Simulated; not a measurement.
Rn XLVI, 41 electrons, occupied as [Kr] 4d5. All-electron calculation, scalar-relativistic Kohn-Sham, PBEsol, spin-polarised, spherical densities, finite nucleus; open shells are filled with parallel spins first (spin-orbit coupling, left out, can overturn this in heavy ions); Fermi nuclear charge, rms radius 5.6915 fm. Program: a radial shooting solver on a logarithmic mesh with Libxc functionals.

Unscreened Slater integrals over Kohn-Sham orbitals (eV). They are taken over the spin-up orbitals.

integral,value
"F0(4d,4d)",71.493
"F2(4d,4d)",36.402
"F4(4d,4d)",24.827
"F0(4d,4p)",71.212
"F2(4d,4p)",36.419
"G1(4d,4p)",45.147
"G3(4d,4p)",28.991
"F0(4d,4s)",72.653
"G2(4d,4s)",36.199
"F0(4d,3d)",91.498
"F2(4d,3d)",27.302
"F4(4d,3d)",13.775
"G0(4d,3d)",8.6053
"G2(4d,3d)",11.069
"G4(4d,3d)",8.7572
"F0(4p,4p)",71.148
"F2(4p,4p)",36.994
"F0(4p,4s)",72.539
"G1(4p,4s)",48.783
"F0(4p,3d)",90.177
"F2(4p,3d)",25.972
"G1(4p,3d)",8.3683
"G3(4p,3d)",8.4897
"F0(4s,4s)",74.082
"F0(4s,3d)",92.790
"G2(4s,3d)",8.8889
"F0(3d,3d)",166.04
"F2(3d,3d)",84.980
"F4(3d,3d)",54.765

Derived for the open shells (J is the average intra-shell exchange parameter used in DFT+U). 4d: Racah B = F2/49 - 5 F4/441 = 0.4614 eV, C = 35 F4/441 = 1.970 eV, C/B = 4.27, F4/F2 = 0.682, J = (F2 + F4)/14 = 4.374 eV.

Timing: the calculation behind this took 0.17 s of wall time on one thread (processor not recorded).
